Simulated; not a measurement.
Species: Pm IV. Configuration: [Kr] 4d10 4f4 5s1.5 5p6 5f0.5 (fractional occupations, a model configuration).

Method: non-relativistic Kohn-Sham, exchange-only r2SCAN, spin-polarised, spherical densities, point nucleus; open shells are filled with parallel spins first (spin-orbit coupling, left out, can overturn this in heavy ions); meta-GGA in the generalised Kohn-Sham scheme; relativity is left out, which matters for an element this heavy; computed with a radial shooting solver on a logarithmic mesh with Libxc functionals.

Energy parts (hartree):
total: -9652.4055
kinetic: 9652.4056
electron-nucleus: -22816.4251
Hartree: 3728.1353
exchange: -216.5213

Orbitals (lengths in bohr, moments of r in powers of bohr; r(max) is where P^2 peaks; r(90%) holds 90 % of the orbital's charge):
| orbital | occ. | eigenvalue (hartree) | <r> | r(90%) | r(max) | <r^4> |
|---|---|---|---|---|---|---|
| 1s up | 1 | -1568.088 | 0.02488 | 0.0442 | 0.01649 | 1.732e-06 |
| 1s down | 1 | -1568.086 | 0.02488 | 0.0442 | 0.01649 | 1.732e-06 |
| 2s up | 1 | -248.5765 | 0.1062 | 0.163 | 0.09049 | 0.0002961 |
| 2s down | 1 | -248.5760 | 0.1062 | 0.163 | 0.09049 | 0.0002960 |
| 2p up | 3 | -235.7312 | 0.09020 | 0.146 | 0.07057 | 0.0001899 |
| 2p down | 3 | -235.7302 | 0.09020 | 0.146 | 0.07057 | 0.0001899 |
| 3s up | 1 | -55.33898 | 0.2756 | 0.403 | 0.2532 | 0.01127 |
| 3s down | 1 | -55.25685 | 0.2753 | 0.402 | 0.2531 | 0.01123 |
| 3p up | 3 | -49.69402 | 0.2656 | 0.396 | 0.2404 | 0.01045 |
| 3p down | 3 | -49.61774 | 0.2653 | 0.396 | 0.2403 | 0.01041 |
| 3d up | 5 | -39.20748 | 0.2372 | 0.369 | 0.1933 | 0.007785 |
| 3d down | 5 | -39.15071 | 0.2369 | 0.368 | 0.1932 | 0.007736 |
| 4s up | 1 | -12.08584 | 0.6241 | 0.894 | 0.5815 | 0.2789 |
| 4s down | 1 | -11.89985 | 0.6241 | 0.894 | 0.5813 | 0.2788 |
| 4p up | 3 | -9.89894 | 0.6409 | 0.929 | 0.5893 | 0.3239 |
| 4p down | 3 | -9.71111 | 0.6409 | 0.929 | 0.5890 | 0.3239 |
| 4d up | 5 | -6.04158 | 0.6837 | 1.02 | 0.6021 | 0.4736 |
| 4d down | 5 | -5.85060 | 0.6840 | 1.02 | 0.6018 | 0.4767 |
| 4f up | 4 | -1.46294 | 0.8779 | 1.47 | 0.6124 | 2.201 |
| 4f down | 0 | -1.27905 | 0.9000 | 1.52 | 0.6139 | 2.604 |
| 5s up | 1 | -2.54804 | 1.468 | 2.09 | 1.338 | 8.332 |
| 5s down | 0.5 | -2.43603 | 1.499 | 2.14 | 1.355 | 9.115 |
| 5p up | 3 | -1.92385 | 1.610 | 2.32 | 1.445 | 12.51 |
| 5p down | 3 | -1.83154 | 1.648 | 2.38 | 1.470 | 13.70 |
| 5f up | 0.5 | -0.37613 | 4.736 | 6.93 | 4.201 | 951.4 |

The highest occupied level is 5f up at -10.235 eV. The configuration is held as typed, so some empty levels lie below it. The spin density at the nucleus is 32.10 e/bohr^3 (1s 0.17, 2s -0.04, 3s -3.24, 4s 0.62, 5s 34.58). The density falls to 0.001 e/bohr^3 at r = 3.67 bohr. Virial ratio -V/T = 2.00000. The electron density at the nucleus is 1.612e+05 e/bohr^3. Summed over all electrons, <r^2> = 48.54 bohr^2, which gives a Langevin (diamagnetic) susceptibility term of -38.4 x 10^-6 cm^3/mol. Spin moment in Bohr magnetons: 5.

Run time: the calculation behind this took 0.18 s on one thread (processor not recorded).
